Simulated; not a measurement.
All-electron atom: Be3+ in 1s1. Calculated with a radial shooting solver on a logarithmic mesh with Libxc functionals: scalar-relativistic Kohn-Sham, BLYP, spin-unpolarised, spherical densities, point nucleus; without spin polarisation the odd electron is poorly described.

Normalised radial functions P(r) = r R(r), r in bohr:

```
   r/bohr * 1s (the largest magnitude, 1.45, reaches the edge; | marks zero)
  0.01986 |          *
  0.02312 |            *
  0.02691 |              *
  0.03133 |                *
  0.03648 |                  *
  0.04246 |                     *
  0.04943 |                       *
  0.05755 |                          *
    0.067 |                              *
  0.07799 |                                 *
   0.0908 |                                     *
   0.1057 |                                        *
   0.1231 |                                            *
   0.1433 |                                               *
   0.1668 |                                                  *
   0.1942 |                                                    *
    0.226 |                                                      *
   0.2631 |                                                      *
   0.3063 |                                                     *
   0.3566 |                                                  *
   0.4151 |                                               *
   0.4833 |                                         *
   0.5626 |                                   *
    0.655 |                            *
   0.7625 |                      *
   0.8877 |               *
    1.033 |          *
    1.203 |      *
    1.401 |   *
```

1s: eigenvalue -186.42 eV, 0 radial nodes, <r> = 0.383 bohr, 90 % of the charge inside 0.684 bohr.

Timing: the run behind this needed 0.02 s on one thread (processor not recorded).
